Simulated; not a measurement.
He II, 1 electrons, occupied as 2s1 (not the ground configuration). Calculated with a radial shooting solver on a logarithmic mesh with Libxc functionals: scalar-relativistic Kohn-Sham, LDA (Slater exchange, Perdew-Wang correlation), spin-polarised, spherical densities, finite nucleus; open shells are filled with parallel spins first; Gaussian nuclear charge, rms radius 1.6755 fm.

Normalised radial functions P(r) = r R(r), r in bohr:

```
   r/bohr * 2s up (the largest magnitude, 0.616, reaches the edge; | marks zero)
  0.03035                             | *
  0.03648                             |  *
   0.0442                             |   *
  0.05355                             |   *
  0.06489                             |    *
  0.07799                             |     *
   0.0945                             |      *
   0.1145                             |       *
   0.1387                             |        *
   0.1668                             |         *
   0.2021                             |          *
   0.2448                             |            *
   0.2967                             |            *
   0.3566                             |             *
   0.4321                             |             *
   0.5236                             |           *
   0.6344                             |         *
   0.7625                             |      *
   0.9239                             | *
    1.119                        *    |
    1.356                  *          |
     1.63           *                 |
    1.976     *                       |
    2.394  *                          |
      2.9  *                          |
    3.486      *                      |
    4.224            *                |
    5.119                  *          |
    6.202                        *    |
    7.455                           * |
    9.033                            *|
```

2s up: eigenvalue -10.890 eV, 1 radial node at r = 0.976 bohr, <r> = 2.97 bohr, 90 % of the charge inside 4.50 bohr.

The calculation behind this took 0.03 s of wall time on one thread (processor not recorded).
